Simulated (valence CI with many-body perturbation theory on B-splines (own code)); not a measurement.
Results of a calculation; reference values are marked as such.
**Hyperfine factors and g values of Ra XVI**

Level of theory: relativistic CI+MBPT: five valence electrons over a frozen Dirac-Fock core [Xe] 4f14, a basis of 7 s, 7 p, 8 d, 6 f, 4 g, 1 h functions for each j, with the one-electron correlation potential Σ1, the two-electron term Σ2, the three-electron term Σ3, Breit, model QED; selected CI, second order for the rest (own B-spline code, finite nucleus).

No measured spectrum was set against this ion. As an estimate, terms of the open shell hold to 2 to 4 % of their energy, and close levels can change places. Among the levels kept, up to 320 cm⁻¹ of a level comes from second order outside the variational space, and about a tenth of that is noise between levels of different J, which matters for small intervals. The list stops below the first excitations out of the core. Only levels of the ground parity were solved; by the run's estimate the other parity begins above the list, which can be wrong where configurations are misplaced.

A/g_I is the dipole constant over the nuclear g factor μ/I (μ in nuclear magnetons, uniformly magnetised nucleus), B/Q the quadrupole constant per barn. Both hold the static response of the core; the bare values leave it out. Large factors of s and p1/2 electrons are usually good to 5 to 10 %; those of open d and f shells near neutrality can be off by tens of per cent, and small factors of p3/2, d and f electrons come from cancelling terms and can be off by a factor of two or in sign, in half-filled shells by more. B is blank for J = 1/2, where it vanishes, and for nearly pure S terms. Energies count from the lowest level.

Levels are named by their leading jj configuration (3d3/2^4 stands for four electrons in 3d with j = 3/2), which in mixed levels can hold well under half, so a name can repeat and another be missing. Letters in brackets count levels of one name in rising energy.

```
                      Level  E (eV)      g  A/g_I (MHz)  A/g_I bare  B/Q (MHz/b)  B/Q bare
      (5d3/2^4 5d5/2) J=5/2   0.000  1.472        -8.58        2180         4390      3760
(5d3/2^3 5d5/2^2) J=5/2 [a]   4.538  1.299          597        1740         2960      2580
(5d3/2^3 5d5/2^2) J=7/2 [a]   6.849  1.159         2640        3320         7040      6300
(5d3/2^3 5d5/2^2) J=3/2 [a]   7.075  1.222         2930        4110         5480      4900
   (5d3/2^3 5d5/2^2) J=11/2   7.364  1.133         3560        4280         -657      -770
    (5d3/2^3 5d5/2^2) J=9/2   7.989  1.151         3070        3810         6430      5720
(5d3/2^3 5d5/2^2) J=5/2 [b]   8.338  1.140         3210        3910          576       583
    (5d3/2^3 5d5/2^2) J=1/2   8.723  1.798        -5020       -1870                       
(5d3/2^3 5d5/2^2) J=7/2 [b]   9.458  1.098         4050        4650        -6850     -6130
(5d3/2^2 5d5/2^3) J=5/2 [a]  11.445  1.247          888        1750          289       233
(5d3/2^3 5d5/2^2) J=3/2 [b]  11.743  0.783         8090        7520        -6130     -5500
(5d3/2^2 5d5/2^3) J=7/2 [a]  12.646  1.220         1960        2900         -904      -817
   (5d3/2^2 5d5/2^3) J=11/2  13.017  1.079         3850        4270          191       174
(5d3/2^2 5d5/2^3) J=9/2 [a]  13.335  1.149         2970        3660        -1140     -1030
(5d3/2^2 5d5/2^3) J=1/2 [a]  13.642  0.605        11800       10800                       
   (5d3/2^2 5d5/2^3) J=13/2  14.144  1.076         4100        4560        -9.24     -2.05
(5d3/2^2 5d5/2^3) J=3/2 [a]  14.144  1.198         2650        3590          204       151
(5d3/2^2 5d5/2^3) J=5/2 [b]  14.401  1.014         4790        5000        -1320     -1120
(5d3/2^2 5d5/2^3) J=9/2 [b]  15.612  1.111         3540        4110          446       412
(5d3/2^2 5d5/2^3) J=7/2 [b]  15.887  0.992         5370        5570         -311      -242
(5d3/2^2 5d5/2^3) J=5/2 [c]  16.096  1.044         4430        4740         1220      1040
(5d3/2^2 5d5/2^3) J=3/2 [b]  16.569  0.836         7340        6950          645       614
(5d3/2^2 5d5/2^3) J=1/2 [b]  17.283  1.828        -5510       -2250                       
(5d3/2^2 5d5/2^3) J=7/2 [c]  17.398  1.053         4600        5030          576       498
(5d3/2^2 5d5/2^3) J=9/2 [c]  18.824  1.105         3620        4170         3680      3410
  (5d3/2 5d5/2^4) J=5/2 [a]  19.386  1.252         1100        2060        -3140     -2780
  (5d3/2 5d5/2^4) J=7/2 [a]  20.990  1.194         2310        3160        -8570     -7690
(5d3/2^2 5d5/2^3) J=3/2 [c]  21.380  1.053         3640        3820        -3950     -3560
     (5d3/2 5d5/2^4) J=11/2  21.575  1.072         4030        4440          467       614
(5d3/2^2 5d5/2^3) J=5/2 [d]  21.758  1.138         2760        3330         3190      2960
  (5d3/2 5d5/2^4) J=3/2 [a]  21.775  1.087         3880        4380        -4820     -4320
      (5d3/2 5d5/2^4) J=9/2  22.835  1.114         3390        3930        -9420     -8460
  (5d3/2 5d5/2^4) J=5/2 [b]  23.614  1.114         3370        3910          499       451
  (5d3/2 5d5/2^4) J=7/2 [b]  24.073  0.991         5010        5100         9030      8110
      (5d3/2 5d5/2^4) J=1/2  25.707  1.100         -389        -838                       
  (5d3/2 5d5/2^4) J=3/2 [b]  28.468  0.878         7510        7410         8590      7750
            (5d5/2^5) J=5/2  29.684  1.156         2490        3120        -8730     -7780
```

The run behind this took 6.5 min of wall time on one thread of Intel Xeon 6975P-C (Granite Rapids). The host was shared with other jobs.
